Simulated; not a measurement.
Reactions of `OCB(F)Br`.

Program: an electronic-structure code. Geometries: PBE0-D4/def2-TZVP. ΔE: electronic, gas phase. CCSD(T)/CBS is the MP2 limit (def2-TZVPP, def2-QZVPP) plus CCSD(T) − MP2 in def2-TZVPP, frozen cores. This one scheme is used for every species. Triplets are unrestricted, without spin–orbit coupling. For Br outer-core shells are correlated without core-valence functions, which leaves a few kJ/mol of doubt a bond. Scalar relativity is left out up to krypton. One conformer a species, not always the lowest.

| reaction | CCSD/CBS(def2) (eV) |
| --- | --- |
| `OCB(F)Br` + HBr → `FB(Br)Br` + CH₃OH | -0.63 |
| `OCB(F)Br` + `O[SiH3]` → `OCB(F)O[SiH3]` + HBr | -0.74 |
| `OCB(F)Br` + `[SiH3]Cl` → `OCB(F)[SiH2]Cl` + HBr | 1.15 |
| `OCB(F)Br` + NH₃ → `NB(F)Br` + CH₃OH | -1.21 |
| `OCB(F)Br` → `[CH2]` (triplet) + `OB(F)Br` | 2.45 |
| `OCB(F)Br` + H₂ → `FBBr` + CH₃OH | -0.21 |
| `OCB(F)Br` + H₂ → `OCBBr` + H–F | 1.13 |
| `OCB(F)Br` + `CBN` → `CBNCO` + `FBBr` | 0.40 |

Task: Give the CCSD(T)/CBS values in the same order. (An estimate is asked.)

Result: Computed: -0.64, -0.70, 1.15, -1.19, 2.58, -0.16, 1.16, 0.40 eV.

Largest T1 diagnostic: 0.012, for `OCB(F)[SiH2]Cl`.

Wall-clock times of runs on species here (2 to 13 atoms): PBE0-D4/def2-TZVPP single point (18 runs), 0.05 to 4.4 s each; PBE0-D4/def2-TZVP vibrational analysis (15 runs), 0.15 s to 3.3 min each. They ran on 2 to 4 threads of various AMD EPYC, Arm Neoverse and Intel Xeon processors (where recorded). Some hosts were shared with other jobs. The program was a development build.
